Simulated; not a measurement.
A set of 12 reactions (ligand exchange), with CCSD(T)/CBS values in kJ/mol:

```csv
reaction,ΔE
`C[SiH](O)[SiH](O)O` + `CN[SiH3]` → `CN([SiH3])[SiH](O)O` + `C[SiH2]O`,-98.5
`CO[SiH2][SiH2]N` + `B[TeH]` → `B[Te][SiH2]N` + `CO[SiH3]`,-74.3
`P[TeH]` + `O[SiH2]O` → `O[SiH2]OP` + H₂Te,49.8
`C#C[SiH2][GeH3]` + HCl → `Cl[SiH2][GeH3]` + `C#C`,-54.1
`BOC[SiH3]` + `F[SiH2]N[SiH3]` → `F[SiH2]N([SiH3])[SiH3]` + `BOC`,-73.1
`BC([SiH3])C#C` + `[BH2][AlH][OH]` → `B[O][AlH][BH2]` + `C#CC[SiH3]`,-120.2
`N[SiH2][SiH3]` + `CO[SiH](O)Cl` → `CO[SiH](Cl)O[SiH3]` + `N[SiH3]`,-107.3
`CC(C)BO` + CH₃OH → `COBO` + `CCC`,-145.7
`[CH3][AlH][CH2]F` + `O[SiH3]` → `[CH3][AlH][O][SiH3]` + `CF`,-193.3
`S[SiH2]CCl` + HCl → `S[SiH2]Cl` + `CCl`,-101.8
`FB(Cl)Cl` + CH₃NH₂ → `CNB(Cl)Cl` + H–F,-9.9
`FB(F)O[SiH3]` + HI → `FB(F)I` + `O[SiH3]`,84.1
```

Isolated molecules relaxed with PBE0-D4/def2-TZVP; ΔE leaves out vibrations. CCSD(T)/CBS is the MP2 limit (def2-TZVPP, def2-QZVPP) plus CCSD(T) − MP2 in def2-TZVPP, frozen cores. This one scheme is used for every species. Functionals use def2-TZVPP. B3LYP here is the variant with VWN-RPA as its local correlation; programs differ in this. Elements past krypton have def2 core potentials. For Ge, I, Te outer-core shells are correlated without core-valence functions, which leaves a few kJ/mol of doubt a bond. Scalar relativity is left out up to krypton. Each species was taken in one conformer, which may not be the lowest.

(1) Give the mean, mean absolute and largest difference (level minus CCSD(T)/CBS, kJ/mol) for: PBE-D4, r2SCAN-D4, PBE0-D4, B3LYP-D4, B2PLYP, PBE, B3LYP, HF/def2-TZVPP, SCS-MP2/def2-TZVPP, CCSD/def2-TZVPP, MP2/def2-QZVPP, SCS-MP2/def2-QZVPP, HF/CBS(def2), CCSD/CBS(def2). (An estimate is asked.)

The largest T1 diagnostic in the set is 0.015, for `B[TeH]` (customary mark 0.02).

CCSD(T)/CBS is a level of theory with its own doubt, and the functionals carry their triple-zeta basis error, so these figures describe this set and don't rank the functionals.

Answers

(1) The program gave:
```csv
level,mean,mean absolute,largest
PBE-D4,8.7,10.5,28.7
r2SCAN-D4,2.1,4.1,11.8
PBE0-D4,5.3,6.0,19.4
B3LYP-D4,0.6,4.5,-8.5
B2PLYP,-0.8,4.9,12.0
PBE,9.3,11.5,30.0
B3LYP,1.7,7.8,17.9
HF/def2-TZVPP,-7.6,16.1,-26.8
SCS-MP2/def2-TZVPP,-3.7,5.4,-12.7
CCSD/def2-TZVPP,-0.2,4.6,-9.9
MP2/def2-QZVPP,-3.9,5.1,-12.6
SCS-MP2/def2-QZVPP,-4.3,4.8,-13.4
HF/CBS(def2),-8.5,17.2,-30.0
CCSD/CBS(def2),-0.8,2.1,4.4
```

Wall-clock times of runs on species here (2 to 15 atoms): PBE-D4/def2-TZVPP single point (46 runs), 0.2 to 11 s each on 2 to 4 threads, plus one NVIDIA H100 GPU for 3 of the runs; r2SCAN-D4/def2-TZVPP single point (46 runs), 0.5 to 28 s each on 2 to 4 threads, plus one NVIDIA H100 GPU for 3 of the runs; CCSD(T)/def2-QZVPP single point (15 runs), 0.75 s to 7.5 min each on 2 to 4 threads, plus one NVIDIA H100 GPU for 4 of the runs; PBE0-D4/def2-TZVP vibrational analysis (39 runs), 1.2 s to 3.6 min each on 2 to 4 threads, plus one NVIDIA H100 GPU for one of the runs. They ran on various AMD EPYC, Arm Neoverse and Intel Xeon processors (where recorded). Some hosts and some GPUs were shared, and the program was a development build.
